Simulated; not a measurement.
Input:

Input:
```yaml
crystal:
  periodic: [false, false, false]
  atoms:
    - {symbol: Li, position_ang: [-0.00000000, -0.00000000, -1.22408035]}
    - {symbol: O, position_ang: [0.00000000, 0.00000000, 0.45903013]}
basis:
  gaussian:
    orbitals: def2-SVP
magnetization: {spin_polarized: true, initial_magnetization: 1}
correlation: {method: ccsd_t, electrons: outside_noble_gas}
```

### Question
What final total energy does it print?

### Answer
-82.37023 Eh (CCSD(T)/def2-SVP). The basis has 23 functions.
